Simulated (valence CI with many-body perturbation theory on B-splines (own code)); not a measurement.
The numbers below are computed, except where a source is named.
## A CI+MBPT run for Og LXXIX

Method: valence CI with perturbative core correlation (CI+MBPT): four valence electrons over a frozen Dirac-Fock core [Kr], a basis of 6 s, 6 p, 5 d, 5 f, 1 g functions for each j, with the one-electron correlation potential Σ1 (screened to all orders), the two-electron term Σ2, the three-electron term Σ3, Breit, model QED; selected single and double excitations, second order for the rest, scaled by the run's own slope (own B-spline code, finite nucleus).

Command, and the settings that its task file holds:

```sh
python run_cv.py task.json out
```

```
atom Og  Z=118  mass_number=295  rms_radius_fm=6.1352
core [Kr]
valence 4d4
avg = 1
basis = S
breit = 1
cap = 10000
capref = 1200
cscale = 1
de = 0.0
dress = 0
eps = 2e-08
extrap = 1
h = 0.27
hh = 1
l2 = 3
lcore = 6
maxit = 60
n2 = 5
natural = 1
nlev = 21
nno = [3, 3, 3, 3, 1]
nroot = 26
nsp = [3, 3, 2, 2, 0]
pt2 = 1
qed = 1
rpa = 1
s1 = 0.8
s2 = 1
s3 = 1
screen = 1
tol = 2e-05
whole = 1
```

It took 15 s on 1 thread of AMD EPYC 9R45 96-Core Processor (Zen 5) (shared host).

Log. The first blocks belong to the next ion, which gives the ionisation energy. Fields: 2J, parity (1 odd), roots, reference size, generating configurations, candidates as configurations/state functions, variational space P, stored matrix elements, Davidson steps; e2 is the range of second-order energies in hartree. The first line gives the box (bohr), its intervals, the orbitals and the steps of their self-consistent field. Window is the range of levels sought, series limit the energy at which the first omitted orbital would enter, core excitation an estimate of the first excitation out of the core, left out the lowest levels not solved, and shifts from estimates the range by which levels moved from their first estimate, all in cm⁻¹.

```
rmax 1.9 intervals 55 orbitals 40 references ['4d4', '4d3 4f', '4d2 4f2', '4d3 5s', '4d 4f3'] scf 3 t 0.5
2J=3 par=0 roots 2 ref 43 generators 2 cand 790/1906 P 430/1000 nnz 0 it 0
2J=3 par=0 roots 2 ref 43 generators 5 cand 1033/2558 P 658/1617 nnz 0 it 4
   second order: generators 7 cand 1144/2691 e2 -0.00001 -0.00000
reference levels 697, estimated 5, window 1719051 1/cm; series limit 24258178, core excitation 2771745
2J=0 par=0 roots 1 ref 26 generators 2 cand 840/1653 P 361/485 nnz 0 it 0
2J=0 par=0 roots 1 ref 26 generators 3 cand 1543/3088 P 487/789 nnz 0 it 0
   second order: generators 3 cand 1417/2784 e2 -0.00001 -0.00001
2J=2 par=0 roots 1 ref 44 generators 1 cand 474/2377 P 455/2059 nnz 0 it 4
2J=2 par=0 roots 1 ref 44 generators 4 cand 2530/15197 P 661/3240 nnz 2.8e+06 it 5
   second order: generators 5 cand 2324/14016 e2 -0.00002 -0.00002
2J=8 par=0 roots 1 ref 85 generators 1 cand 408/3181 P 491/2810 nnz 2.4e+06 it 4
2J=8 par=0 roots 1 ref 85 generators 5 cand 2488/24251 P 678/4310 nnz 5e+06 it 5
   second order: generators 6 cand 2301/22751 e2 -0.00002 -0.00002
2J=4 par=0 roots 1 ref 78 generators 2 cand 863/5723 P 486/2850 nnz 2.4e+06 it 3
2J=4 par=0 roots 1 ref 78 generators 5 cand 2544/22316 P 701/4648 nnz 5.6e+06 it 5
   second order: generators 6 cand 2329/20518 e2 -0.00003 -0.00003
2J=6 par=0 roots 1 ref 77 generators 2 cand 858/6158 P 459/2934 nnz 2.6e+06 it 3
2J=6 par=0 roots 1 ref 77 generators 5 cand 2528/25185 P 659/4780 nnz 6.3e+06 it 5
   second order: generators 6 cand 2328/23339 e2 -0.00003 -0.00003
left out: unestimated 3248225, estimated none, shifts from estimates 0 to 11
operators 1.4
```

The Davidson iterations converged.

No measured spectrum was set against this ion. As an estimate, large intervals hold to a few tenths of a per cent, small ones and those within an open d or f shell to about a per cent. Only levels of the ground parity were solved; by the run's estimate the other parity begins above the list, which can be wrong where configurations are misplaced. The start configuration was taken from a lighter ion of the sequence.

| Property | Result |
| --- | --- |
| Valence energy | -979.1527 hartree |
| Ionisation energy | 6497 eV |
| Reference configurations for the orbitals | 4d4, 4d3 4f, 4d2 4f2, 4d3 5s, 4d 4f3 |
| Radial orbitals | 40 |
| Box radius | 1.89 bohr |
| Largest variational space | 4780 |
| Lowest levels | (4d3/2^4) J=0 0, (4d3/2^3 4d5/2) J=1 1601200, (4d3/2^3 4d5/2) J=4 1675900, (4d3/2^3 4d5/2) J=2 1702800, (4d3/2^3 4d5/2) J=3 1719100 cm⁻¹ |

Levels are named by their leading jj configuration (3d3/2^4 stands for four electrons in 3d with j = 3/2), which in mixed levels can hold well under half, so a name can repeat and another be missing.
